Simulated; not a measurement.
The numbers below are computed, except where a source is named.
The radon ion Rn+, configuration [Hg] 6p5.

Level of theory: scalar-relativistic Kohn-Sham, r2SCAN, spin-unpolarised, spherical densities, finite nucleus; meta-GGA in the generalised Kohn-Sham scheme; Fermi nuclear charge, rms radius 5.6915 fm (a radial shooting solver on a logarithmic mesh with Libxc functionals).

Energy parts (hartree):
part                       energy
total                 -23549.7663
kinetic                26986.9806
electron-nucleus      -59039.1745
Hartree                 8922.2075
exchange-correlation    -419.7799

Orbitals (lengths in bohr, moments of r in powers of bohr; r(max) is where P^2 peaks):
1s: occ. 2; eigenvalue (hartree) -3626.368; r(max) 0.009126
2s: occ. 2; eigenvalue (hartree) -661.8650; r(max) 0.05340
2p: occ. 6; eigenvalue (hartree) -561.3621; r(max) 0.04490
3s: occ. 2; eigenvalue (hartree) -163.0701; r(max) 0.1506
3p: occ. 6; eigenvalue (hartree) -134.5372; r(max) 0.1518
3d: occ. 10; eigenvalue (hartree) -107.0956; r(max) 0.1240
4s: occ. 2; eigenvalue (hartree) -39.42813; r(max) 0.3374
4p: occ. 6; eigenvalue (hartree) -30.04868; r(max) 0.3574
4d: occ. 10; eigenvalue (hartree) -19.67786; r(max) 0.3621
4f: occ. 14; eigenvalue (hartree) -8.39531; r(max) 0.3216
5s: occ. 2; eigenvalue (hartree) -7.88411; r(max) 0.7209
5p: occ. 6; eigenvalue (hartree) -5.15036; r(max) 0.8007
5d: occ. 10; eigenvalue (hartree) -2.08660; r(max) 0.9335
6s: occ. 2; eigenvalue (hartree) -1.15581; r(max) 1.647
6p: occ. 5; eigenvalue (hartree) -0.59809; r(max) 2.022

The highest occupied level is 6p at -16.275 eV. Summed over all electrons, <r^2> = 64.71 bohr^2, which gives a Langevin (diamagnetic) susceptibility term of -51.3 x 10^-6 cm^3/mol.

The calculation behind this took 0.19 s of wall time on one thread (processor not recorded).
